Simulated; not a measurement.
## Energy profile

The step: C₃H₆ (C=CC) + SiH₄ → C₃H₁₀Si (CCC[SiH3]); bonds formed: Si1–C6, H2–C7; bonds broken: Si1–H2 (atoms numbered as in the saddle structure below).

Si1  (-1.320, -0.876, 0.425)
H2  (-1.225, 0.605, -0.136)
H3  (-0.790, -1.320, -0.921)
H4  (-2.442, -1.895, 0.507)
H5  (-1.537, -0.268, 1.785)
C6  (0.735, -0.537, 0.849)
C7  (0.435, 0.685, 0.225)
C8  (0.855, 0.940, -1.180)
H9  (0.847, -0.569, 1.925)
H10  (1.317, -1.263, 0.293)
H11  (0.202, 1.537, 0.856)
H12  (0.395, 1.836, -1.597)
H13  (1.943, 1.045, -1.233)
H14  (0.584, 0.077, -1.800)
(Å)

Electronic energies by CCSD(T) at an estimated basis limit (MP2 extrapolated from triple and quadruple zeta, plus CCSD(T) − MP2 in triple zeta), on PBE0-D4/def2-TZVP structures; C₃H₁₀Si, singlet; no counterpoise correction. Basis: def2-TZVPP and def2-QZVPP; cores frozen in the correlated methods. Extrapolation: Hartree–Fock as exp(−7.88 √X), correlation as X^−2.97.

Problem. Give the profile in eV, counted from the separated reactants. (To be estimated.)

Solution. Computed:
```csv
point,eV
"separated: SiH₄ (Si1, H2, H3, H4, H5; singlet) + C₃H₆ (linked as [CH2][CH][CH3]; C6, C7, C8, H9, H10, H11, H12, H13, H14; singlet)",0.000
start structure,-0.086
saddle,2.135
end structure,-1.280
```

The T1 diagnostic stays at or below 0.018.

For scale, one of the runs: CCSD(T)/def2-TZVPP, 275 basis functions (an equivalent command: `dft run in.yaml --threads 4`). Time: 2.8 min of wall clock on 4 CPU threads; the host was shared. Peak host memory: 7.4 GiB.
